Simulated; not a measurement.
`C[SiH](O)[Si](O)(O)O` and `O[Si](O)(O)CF` differ in one atom or group.

PBE0-D4/def2-TZVP geometries, multiplicity 1. Each molecule was computed in one conformer, which needn't be the lowest.

```json
{"property": "HOMO–LUMO gap (B3LYP/def2-TZVPP) / eV", "`C[SiH](O)[Si](O)(O)O`": "7.21"}
{"property": "size of the dipole moment (B3LYP/def2-TZVPP) / D", "`C[SiH](O)[Si](O)(O)O`": "2.02"}
{"property": "LUMO energy (B3LYP/def2-TZVPP) / eV", "`C[SiH](O)[Si](O)(O)O`": "-0.10"}
{"property": "size of the dipole moment (PBE/def2-TZVPP) / D", "`C[SiH](O)[Si](O)(O)O`": "1.93"}
{"property": "LUMO energy (ωB97M-V/def2-TZVPP) / eV", "`C[SiH](O)[Si](O)(O)O`": "1.80"}
{"property": "HOMO energy (PBE/def2-TZVPP) / eV", "`C[SiH](O)[Si](O)(O)O`": "-6.18"}
```

Problem. Give the same properties after the change, and the shifts. (Best estimate.)

Solution. Computed: 
```json
{"property": "HOMO–LUMO gap (B3LYP/def2-TZVPP) / eV", "`O[Si](O)(O)CF`": "8.54", "shift": "1.33"}
{"property": "size of the dipole moment (B3LYP/def2-TZVPP) / D", "`O[Si](O)(O)CF`": "0.59", "shift": "-1.43"}
{"property": "LUMO energy (B3LYP/def2-TZVPP) / eV", "`O[Si](O)(O)CF`": "0.21", "shift": "0.31"}
{"property": "size of the dipole moment (PBE/def2-TZVPP) / D", "`O[Si](O)(O)CF`": "0.57", "shift": "-1.36"}
{"property": "LUMO energy (ωB97M-V/def2-TZVPP) / eV", "`O[Si](O)(O)CF`": "2.05", "shift": "0.25"}
{"property": "HOMO energy (PBE/def2-TZVPP) / eV", "`O[Si](O)(O)CF`": "-6.94", "shift": "-0.76"}
```

With PBE0 the HOMO falls by 1.07 eV and the LUMO rises by 0.47 eV, so the gap widens by about 1.54 eV. PBE moves the HOMO by -0.76 eV and ωB97M-V by -1.31 eV. Dipoles are sizes alone; their direction can turn.

B3LYP here is the variant with VWN-RPA as its local correlation; programs differ in this.

Positive LUMOs are unbound, so they and the gaps depend on the basis.

Wall times of runs on species here (11 to 15 atoms): PBE0-D4/def2-TZVPP single point (2 runs), 3.4 to 11 s each on 2 to 4 threads, plus one NVIDIA H100 GPU for one of the runs; wB97M-V/def2-TZVPP single point (2 runs), 11 to 13 s each on 2 to 4 threads, plus one NVIDIA H100 GPU for one of the runs; PBE0-D4/def2-TZVP relaxation (2 runs), 34 to 55 s each on 2 to 4 threads, plus one NVIDIA H100 GPU for one of the runs. They ran on AMD EPYC 7R13 or Arm Neoverse V1. The hosts and some GPUs were shared with other jobs. The program was a development build.
